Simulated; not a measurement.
Values are calculated unless marked as measured or tabulated.
Bi3+, configuration [Hg] (the NIST ground configuration). Level of theory: Dirac Kohn-Sham, PBE, spin-unpolarised, spherical densities, finite nucleus; Fermi nuclear charge, rms radius 5.5211 fm (a radial shooting solver on a logarithmic mesh with Libxc functionals).

Unscreened Slater integrals over Kohn-Sham orbitals (eV). Large and small components are both included. Empty in this configuration: 6p1/2.

integral,value
"F0(6s1/2,6s1/2)",12.143
"F0(6s1/2,5d5/2)",14.227
"G2(6s1/2,5d5/2)",3.1109
"F0(6s1/2,5d3/2)",14.319
"G2(6s1/2,5d3/2)",2.8455
"F0(6s1/2,5p3/2)",14.809
"G1(6s1/2,5p3/2)",1.3256
"F0(6s1/2,6p1/2)",11.239
"G1(6s1/2,6p1/2)",7.6025
"F0(5d5/2,5d5/2)",19.864
"F2(5d5/2,5d5/2)",10.427
"F4(5d5/2,5d5/2)",6.9828
"F0(5d5/2,5d3/2)",20.182
"F2(5d5/2,5d3/2)",10.586
"G2(5d5/2,5d3/2)",10.567
"G4(5d5/2,5d3/2)",7.0806
"F0(5d5/2,5p3/2)",21.988
"F2(5d5/2,5p3/2)",11.236
"G1(5d5/2,5p3/2)",13.853
"G3(5d5/2,5p3/2)",8.6361
"F0(5d5/2,6p1/2)",12.693
"G3(5d5/2,6p1/2)",1.7859
"F0(5d3/2,5d3/2)",20.519
"F2(5d3/2,5d3/2)",10.774
"F0(5d3/2,5p3/2)",22.442
"F2(5d3/2,5p3/2)",11.599
"G1(5d3/2,5p3/2)",14.502
"G3(5d3/2,5p3/2)",9.0448
"F0(5d3/2,6p1/2)",12.757
"G1(5d3/2,6p1/2)",1.9662
"F0(5p3/2,5p3/2)",25.106
"F2(5p3/2,5p3/2)",13.544
"F0(5p3/2,6p1/2)",13.100
"G2(5p3/2,6p1/2)",0.85762
"F0(6p1/2,6p1/2)",10.549

Time and hardware: the run behind this needed 0.19 s (wall time) on one thread (processor not recorded).
